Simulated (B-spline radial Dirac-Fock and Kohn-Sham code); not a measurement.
Anomalous scattering factors of Pu, 2.888 keV to 46.15 keV

Calculated with a B-spline atomic structure program, using the dispersion relation over Dirac-Hartree-Slater subshell photoionisation cross sections, with the Kissel-Pratt high-energy constant (isolated atom, no bound-bound lines or fine structure). The forward scattering factor is f₀ + f′ + i f″.

The run's input, task.json:

```json
{"items": [{
  "Z": 94,
  "q": 0,
  "cfg": [[1, 0, 2], [2, 0, 2], [2, 1, 6], [3, 0, 2], [3, 1, 6], [3, 2, 10], [4, 0, 2], [4, 1, 6], [4, 2, 10], [4, 3, 14], [5, 0, 2], [5, 1, 6], [5, 2, 10], [5, 3, 6], [6, 0, 2], [6, 1, 6], [7, 0, 2]],
  "A": 244,
  "rrms": 5.8948,
  "do": "dispersion",
  "hv": [690.2, 759.6, 910.5, 1000.0, 1253.6, 1336.0, 1345.0, 1486.9, 1849.0, 2000.0, 2120.0, 2243.0, 2888.0, 2984.4, 3510.0, 3741.0, 4000.0, 4046.0, 4510.9, 4933.0, 5414.7, 5778.0, 6000.0, 6403.9, 6543.0, 6930.3, 7176.0, 8047.8, 9251.7, 10630.0, 11250.0, 12000.0, 15000.0, 16500.0, 17479.3, 22162.9, 24209.8, 25930.0, 30000.0, 31560.0, 32030.0, 40000.0, 41390.0, 46150.0],
  "edges": {"K": 121791.0, "L1": 23104.0, "L2": 22266.0, "L3": 18057.0, "M1": 5933.0, "M2": 5547.0, "M3": 4563.0, "M4": 3970.0, "M5": 3775.0, "N1": 1559.0, "N2": 1380.0, "N3": 1123.0, "N4": 846.0, "N5": 798.0, "N6": 436.0, "N7": 424.0, "O1": 350.0, "O2": 283.0, "O3": 213.0, "O4": 113.0, "O5": 102.0}
}]}
```

Launch: `python xray2_run.py task.json out`

Edges near this range: L1 23104.0 eV, L2 22266.0 eV, L3 18057.0 eV, M1 5933.0 eV, M2 5547.0 eV, M3 4563.0 eV, M4 3970.0 eV, M5 3775.0 eV.

| hν (eV) | λ (Å) | f′ (e) | f″ (e) |
| --- | --- | --- | --- |
| 2888 | 4.293 | -21.911 | 14.826 |
| 2984.4 | 4.154 | -22.333 | 14.232 |
| 3510 | 3.532 | -27.429 | 11.577 |
| 3741 | 3.314 | -37.001 | 10.650 |
| 4000 | 3.100 | -34.889 | 32.568 |
| 4046 | 3.064 | -29.863 | 32.113 |
| 4510.9 | 2.749 | -20.899 | 26.954 |
| 4933 | 2.513 | -14.188 | 27.573 |
| 5414.7 | 2.290 | -11.341 | 23.936 |
| 5778 | 2.146 | -9.802 | 23.060 |
| 6000 | 2.066 | -9.006 | 22.767 |
| 6403.9 | 1.936 | -7.130 | 20.732 |
| 6543 | 1.895 | -6.721 | 20.098 |
| 6930.3 | 1.789 | -5.857 | 18.481 |
| 7176 | 1.728 | -5.456 | 17.560 |
| 8047.8 | 1.541 | -4.582 | 14.820 |
| 9251.7 | 1.340 | -4.136 | 12.022 |
| 10630 | 1.166 | -4.139 | 9.724 |
| 11250 | 1.102 | -4.240 | 8.909 |
| 12000 | 1.033 | -4.418 | 8.061 |
| 15000 | 0.8266 | ? | ? |
| 16500 | 0.7514 | -6.892 | 4.895 |
| 17479.3 | 0.7093 | -8.639 | 4.468 |
| 22162.9 | 0.5594 | -8.221 | 7.088 |
| 24209.8 | 0.5121 | -4.535 | 10.085 |
| 25930 | 0.4781 | -3.184 | 9.085 |
| 30000 | 0.4133 | -1.854 | 7.252 |
| 31560 | 0.3929 | -1.606 | 6.698 |
| 32030 | 0.3871 | -1.546 | 6.544 |
| 40000 | 0.3100 | -1.109 | 4.592 |
| 41390 | 0.2996 | -1.093 | 4.345 |
| 46150 | 0.2687 | -1.094 | 3.640 |

Problem. What are f′ and f″ at 15000 eV?

Solution. f′ = -5.672 and f″ = 5.688 electrons. By the optical theorem f″ corresponds to a photoabsorption cross section 2 rₑ λ f″ = 26500 b.
